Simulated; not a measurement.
Results of a calculation; reference values are marked as such.
Q: Numerical settings for the fermium ion Fm+, [Rn] 5f12 7s1. Level of theory: Dirac Kohn-Sham, BLYP, spin-unpolarised, spherical densities, finite nucleus; open shells are shared between the two j in proportion to 2j + 1; Fermi nuclear charge, rms radius 5.89 fm (estimated from 0.836 A^(1/3) + 0.57 fm) (a radial shooting solver on a logarithmic mesh with Libxc functionals). The defaults (mesh step 0.008 in ln r, mesh end at 40 bohr or more with all orbitals vanishing there, Anderson mixing 0.5 over 9 steps, residual threshold near 1e-9 with the energy settled to 1e-9 hartree or 1e-11 of itself, here a cap of 85 iterations) give E = -34882.355 hartree and 7s1/2 at -9.637 eV in 14 iterations. Run on one thread of a shared host, so times are rough (Arm Neoverse V2): 0.18 s of CPU time, 0.18 s wall, 14 iterations on 2398 mesh points. One setting is changed at a time: mesh step in ln r 0.2; mesh step in ln r 0.005; mesh step in ln r 0.03; mesh end (bohr) 2; mesh end (bohr) 5; residual threshold 0.01; residual threshold 1e-05; mixing 1; linear mixing, mixing 0.2; linear mixing, mixing 1; mixing history 20; iteration cap 2. Which runs fail to converge, and which converge to a wrong energy?

A: Not converged within the cap: mesh step in ln r 0.2; linear mixing, mixing 0.2; linear mixing, mixing 1; iteration cap 2. Settled on a wrong energy, with an occupied level pushed above zero by the early mesh end: mesh end (bohr) 2 (+17.5 hartree). Apart from these: settings that end as converged yet miss the energy by more than 1 mhartree: mesh end (bohr) 5 (+0.0971 hartree).
